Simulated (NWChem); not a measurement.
```csv
,SMILES,formula,geometry optimised at
A,C(Br)=C(Cl)Cl,C2HBrCl2,PBE0/def2-SVP
B,C(#CC)C(=C)F,C5H5F,B3LYP/6-31G* (spherical d)
C,F[Si](NC)(F)F,CH4F3NSi,PBE0/def2-SVP
D,O(C(C)C)C(C(C)=C)=O,C7H12O2,PBE0/def2-SVP
```

Task: Rank by dipole moment, lowest first, as NWChem gives it at B3LYP/6-31G*. Flexible species stand in one conformer each, which need not be the lowest.

Result: A (0.85 D), D (1.73 D), B (2.14 D), C (3.02 D)
